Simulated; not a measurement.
Someone proposes this structure and relaxes it. SiGeF6, start arrangement: two monomers face to face.

```xyz
8

Si     0.0000     0.0000    -1.6550
Ge     0.0000     0.0000     1.6550
F      1.6800     0.0000    -1.6550
F     -0.8400     1.4549    -1.6550
F     -0.8400    -1.4549    -1.6550
F      0.8850     1.5329     1.6550
F     -1.7700     0.0000     1.6550
F      0.8850    -1.5329     1.6550
```
Charge 0, spin multiplicity 1.

Describe the outcome of relaxing it with B3LYP (VWN5)/def2-SVP, restricted.

After 10 energy evaluations the energy has fallen by 120.1 kcal/mol and the atoms rearrange to a network that is three-dimensional, 7 bonds (6 F with 1 neighbour, 1 Ge with 4 neighbours, 1 Si with 4 neighbours), SMILES F[Si](F)(F)[Ge]([F])([F])[F]. Against the start: Newly counted as bonds: Si1–Ge2 (3.31 → 2.38 Å). The end point (C3v): very flat minimum (lowest mode 18 cm⁻¹; its symmetry is not resolved).

Final geometry:
Bond lengths (Å): Si1–Ge2 2.379, Si1–F3 1.599, Si1–F4 1.599, Si1–F5 1.599, Ge2–F6 1.725, Ge2–F7 1.725, Ge2–F8 1.725; angles (°): Ge2–Si1–F3 109.6, Ge2–Si1–F4 109.6, Ge2–Si1–F5 109.6, F3–Si1–F4 109.4, F3–Si1–F5 109.4, F4–Si1–F5 109.4, Si1–Ge2–F6 112.4, Si1–Ge2–F7 112.4, Si1–Ge2–F8 112.4, F6–Ge2–F7 106.3, F6–Ge2–F8 106.3, F7–Ge2–F8 106.3.

Another start of this set ends 14.7 kcal/mol lower at this level (F4Si + F2Ge, closest contact Ge···F 3.58 Å; C2v). Bonds are judged by distance (1.2 times the sum of covalent radii, 1.32 for bridging hydrogen, 1.5 where pieces are held stiffly; atoms across a flat four-ring of two O, N, S or halogen bridges, and doubly bridged s-block atoms, are not joined).
